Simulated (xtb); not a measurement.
BrCl, triplet, at a GFN2-xTB geometry (a higher spin typed on purpose: for a closed-shell molecule this is an excited state), atoms displaced at random by about 0.06 Å a coordinate; xtb with GFN2-xTB.

A correct input:

Here is a job for xtb.
```
$ xtb mol.xyz --gfn 2 --chrg 0 --uhf 2 --ohess --json

# file mol.xyz
2

Cl     0.02682026     0.08700931    -1.73016786
Br     0.10161021    -0.08482304     0.86329251
```

It converges to -8.55495 Eh.

Edit:
```diff
-$ xtb mol.xyz --gfn 2 --chrg 0 --uhf 2 --ohess --json
+$ xtb mol.xyz --gfn 3 --chrg 0 --uhf 2 --ohess --json
```

Task: What does the program do after this edit?

Result: --gfn 3 names no method. The program accepts it and gives the same energy as the correct input, -8.55495 Eh, so here the slip does no harm.

Edit:
```diff
-$ xtb mol.xyz --gfn 2 --chrg 0 --uhf 2 --ohess --json
+$ xtb mol.xyz --gfn 2 --chrg 0 --uhf 2 --ohess --optimise --json
```

Task: What happens when this is run?

Result: An option is misspelt. The program ignores the option; the run is otherwise unchanged.

Edit:
```diff
-$ xtb mol.xyz --gfn 2 --chrg 0 --uhf 2 --ohess --json
+$ xtb mol.xyz --gfn 2 --chrg 0 --uhf 2 --hess --json
```

Task: What happens when this is run?

Result: --hess was run on a geometry that wasn't optimised. The run ends without an error, but with the wrong result: -8.55480 Eh against -8.55495 Eh for the correct input (0.095 kcal/mol). Signs: gap 10.73 eV in place of 10.87 eV; gradient norm 0.006 Eh/bohr in place of 0.000 Eh/bohr.
